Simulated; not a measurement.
`B[SiH]1CC1=C` + `CNCF` → `BN(C)CF` + `C=C1C[SiH2]1`  (cleavage of the B–Si bond)

Program: an electronic-structure code. Geometries: PBE0-D4/def2-TZVP. ΔE: electronic, gas phase. CBS: MP2 limit from def2 TZ/QZ plus the TZ coupled-cluster correction, frozen cores. Functionals use def2-TZVPP. B3LYP here is the variant with VWN-RPA as its local correlation; programs differ in this. Each species was taken in one conformer, which may not be the lowest.

CCSD(T)/CBS gives -148.4 kJ/mol.

Q: Another level gave -156.0 kJ/mol. Which?
A. SCS-MP2/def2-TZVPP
B. B3LYP/def2-TZVPP
C. CCSD/def2-TZVPP
D. PBE-D4/def2-TZVPP

A: A. SCS-MP2/def2-TZVPP -156.0, CCSD/def2-TZVPP -151.8, B3LYP -143.3, PBE-D4 -130.4 kJ/mol.

Largest T1 diagnostic among the species: 0.016.

From PBE to PBE0 (25 % exact exchange), in def2-TZVPP and without D4, ΔE moves by −8.1 kJ/mol.

CCSD(T)/CBS has its own doubt, a few kJ/mol and more with outer-core shells, so smaller differences from it don't rank the levels.

Wall-clock times of runs on species here: PBE0-D4/def2-TZVP vibrational analysis (2 runs), 1.8 to 2.2 min each. They ran on 2 threads of AMD EPYC 7B13 or Arm Neoverse V2. Shared hosts; development build.
